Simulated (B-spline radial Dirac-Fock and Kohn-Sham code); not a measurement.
**Scattering functions of Co**

System: atomic cobalt, configuration 1s2 2s2 2p6 3s2 3p6 3d6 4s2 4p1 (an excited configuration).

Model: relativistic Hartree-Fock (Dirac-Fock) wave functions, averaged over the configuration. Program: a B-spline atomic structure program. f₀ is the Fourier transform of the spherical electron density, S the Waller-Hartree incoherent function, and s = sin θ/λ.

```
s (Å⁻¹)      f₀       S
      0  27.000   0.000
   0.05  26.206   1.091
    0.1  24.415   3.070
   0.15  22.474   4.753
    0.2  20.687   6.154
   0.25  19.045   7.469
    0.3  17.499   8.743
   0.35  16.031   9.949
    0.4  14.653  11.067
   0.45  13.384  12.096
    0.5  12.241  13.043
    0.6  10.352  14.719
    0.7   8.961  16.132
    0.8   7.971  17.302
    0.9   7.265  18.262
      1   6.739  19.056
    1.1   6.318  19.728
    1.2   5.951  20.313
    1.4   5.275  21.309
    1.6   4.621  22.140
    1.8   3.998  22.839
      2   3.432  23.419
    2.5   2.370  24.446
      3   1.764  25.066
    3.5   1.441  25.475
      4   1.258  25.778
      5   1.033  26.217
      6   0.854  26.512
```

f₀ starts at the number of electrons, 27, and has fallen to half at s ≈ 0.45 Å⁻¹. The sum of ⟨r²⟩ over the electrons is 46.81 bohr². It fixes the forward electron scattering factor, f_e(0) = (a₀/3)Σ⟨r²⟩ = 8.258 Å.

Values without a named source are computed, but for edge energies of neutral atoms, which are taken from tables.
